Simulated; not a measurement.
Gas-phase electronic energies from the program, PBE0-D4/def2-TZVP geometries. CCSD(T)/CBS is the MP2 limit (def2-TZVPP, def2-QZVPP) plus CCSD(T) − MP2 in def2-TZVPP, frozen cores. This one scheme is used for every species. DFT in def2-TZVPP. B3LYP here is the variant with VWN-RPA as its local correlation; programs differ in this. For Ga outer-core shells are correlated without core-valence functions, which leaves a few kJ/mol of doubt a bond. Scalar relativity is left out up to krypton.

`[F][GaH][ZnH]` + H–F → `[F][GaH][F]` + `[ZnH2]`  (cleavage of the Ga–Zn bond)

```json
{"level": "B3LYP-D4", "ΔE (kJ/mol)": "-38.3"}
{"level": "r2SCANh-D4", "ΔE (kJ/mol)": "-45.0"}
{"level": "PBE-QIDH", "ΔE (kJ/mol)": "-41.2"}
{"level": "HF/def2-SVP", "ΔE (kJ/mol)": "-52.6"}
{"level": "CCSD(T)/def2-SVP", "ΔE (kJ/mol)": "-51.3"}
{"level": "SCS-MP2/def2-TZVPP", "ΔE (kJ/mol)": "-52.4"}
{"level": "MP2/def2-QZVPP", "ΔE (kJ/mol)": "-43.0"}
{"level": "MP2/CBS(def2)", "ΔE (kJ/mol)": "-36.7"}
```

**Question.** What does CCSD(T)/CBS give? (Estimate.)

**Answer.** The program gave: -32.4 kJ/mol. The listed levels differ from it by -5.9, -12.6, -8.8, -20.2, -18.9, -20.0, -10.6, -4.3 kJ/mol.

Largest T1 diagnostic among the species: 0.016.

From r2SCAN to r2SCAN0 (25 % exact exchange), in def2-TZVPP and without D4, ΔE moves by +5.3 kJ/mol. Leaving LDA and LC-ωPBE aside and taking each functional with its dispersion term where it has one, the values, not all of them listed here, spread over 25.0 kJ/mol, from B97M-V to HSE06-D4. At CCSD(T), def2-SVP lies −18.9 kJ/mol from the extrapolated value and def2-TZVPP −12.8 kJ/mol.

Wall-clock times of runs on species here (2 to 5 atoms): CCSD(T)/def2-SVP single point (2 runs), 0.15 to 0.55 s each; r2SCANh-D4/def2-TZVPP single point (4 runs), 0.45 to 4.7 s each; B97M-V/def2-TZVPP single point (4 runs), 0.45 to 8 s each; CCSD(T)/def2-QZVPP single point (2 runs), 0.75 to 33 s each. They ran on 2 to 4 threads of Arm Neoverse V2 (where recorded). Some hosts were shared, so the times are rough. The program was a development build.
